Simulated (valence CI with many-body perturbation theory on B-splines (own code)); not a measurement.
Results of a calculation; reference values are marked as such.
## Sensitivity of CI+MBPT for Ra L

Method: relativistic CI+MBPT: three valence electrons over a frozen Dirac-Fock core [Kr], a basis of 6 s, 6 p, 5 d, 5 f, 1 g functions for each j, with the one-electron correlation potential Σ1, the two-electron term Σ2, the three-electron term Σ3, Breit, model QED; selected CI, second order for the rest, scaled by the run's own slope (own B-spline code, finite nucleus).

No measured spectrum was set against this ion. As an estimate, large intervals hold to a few tenths of a per cent, small ones and those within an open d or f shell to about a per cent. Only levels of the ground parity were solved; by the run's estimate the other parity begins above the list, which can be wrong where configurations are misplaced.

The reference run has the lowest level (4d3/2^3) J=3/2 and an ionisation energy of 2732.91 eV. Its largest variational space holds 2405 state functions.

Levels are named by their leading jj configuration (3d3/2^4 stands for four electrons in 3d with j = 3/2), which in mixed levels can hold well under half, so a name can repeat and another be missing. Letters in brackets count levels of one name in rising energy.

Changed runs:
A. selection threshold (hartree) 2e-08 → 1e-05; scale of Σ2 1 → 1.2
B. highest l with Σ1, explicit Σ2 and valence Breit (higher l get mean screening factors) 3 → 0
C. scale of Σ1 1 → 0.8
D. highest l in the core sums 6 → 1 (bad on purpose)

Excitation energies of the reference run in cm⁻¹, and shifts in cm⁻¹:

```tsv
Level	Reference	A	B	C	D
(4d3/2^2 4d5/2) J=5/2 [a]	341136	+136	-1285	-236	+1460
(4d3/2^2 4d5/2) J=3/2	363675	-43	-809	-234	+1301
(4d3/2^2 4d5/2) J=9/2	384250	-475	+3870	-237	+6028
(4d3/2^2 4d5/2) J=7/2	384443	-309	+2258	-239	+4113
(4d3/2^2 4d5/2) J=1/2	386100	-151	-31	-235	+893
(4d3/2^2 4d5/2) J=5/2 [b]	479920	-436	+1349	-241	+236
(4d3/2 4d5/2^2) J=7/2 [a]	718218	+224	-2044	-469	+1630
(4d3/2 4d5/2^2) J=9/2	739460	-53	+513	-472	+3771
(4d3/2 4d5/2^2) J=3/2 [a]	756066	+280	-3420	-470	-1958
(4d3/2 4d5/2^2) J=1/2	768492	+146	-2455	-470	-1132
(4d3/2 4d5/2^2) J=5/2 [a]	770834	-168	-747	-467	+1638
(4d3/2 4d5/2^2) J=11/2	778103	-545	+4139	-473	+7404
Ionisation energy (eV)	2732.91	+0.37	+0.80	-0.61	-1.78
```

Cost: 5 timed runs behind this took 27 to 82 s of wall time each (median 64 s), on one thread of Intel Xeon Platinum 8175M (Skylake/Cascade Lake). The hosts were shared with other jobs.
